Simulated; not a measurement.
The numbers below are computed, except where a source is named.
Species: the manganese ion Mn+. Configuration: [Ne] 3s2 3p5.75 3d5 4s1 4p0.25 (fractional occupations, a model configuration). Level of theory: scalar-relativistic Kohn-Sham, SCAN, spin-polarised, spherical densities, finite nucleus; open shells are filled with parallel spins first; meta-GGA in the generalised Kohn-Sham scheme; Fermi nuclear charge, rms radius 3.7057 fm (a radial shooting solver on a logarithmic mesh with Libxc functionals).

Radial electron density D(r) = 4 pi r^2 rho(r):

```
   r/bohr * D(r) (the largest magnitude, 32.9, reaches the edge; | marks zero)
 0.005219 |    *
  0.00685 |       *
 0.008991 |           *
   0.0118 |                 *
  0.01549 |                         *
   0.0205 |                                  *
   0.0269 |                                          *
  0.03531 |                                                *
  0.04635 |                                                 *
  0.06084 |                                             *
  0.07986 |                                       *
   0.1048 |                                      *
   0.1376 |                                              *
   0.1806 |                                                      *
    0.237 |                                                   *
   0.3111 |                                  *
   0.4084 |                    *
   0.5361 |                    *
   0.7036 |                        *
   0.9236 |                    *
    1.212 |           *
    1.604 |    *
    2.105 | *
    2.763 |*
    3.627 |*
    4.761 *
    6.249 *
    8.203 *
```

D(r) has 3 maxima, at r = 0.0421, 0.196, 0.732 bohr, and minima at 0.0937, 0.468 bohr, inside which lie 2.13, 10.60 electrons.

Timing: the run behind this took 0.17 s of wall time on one thread (processor not recorded).
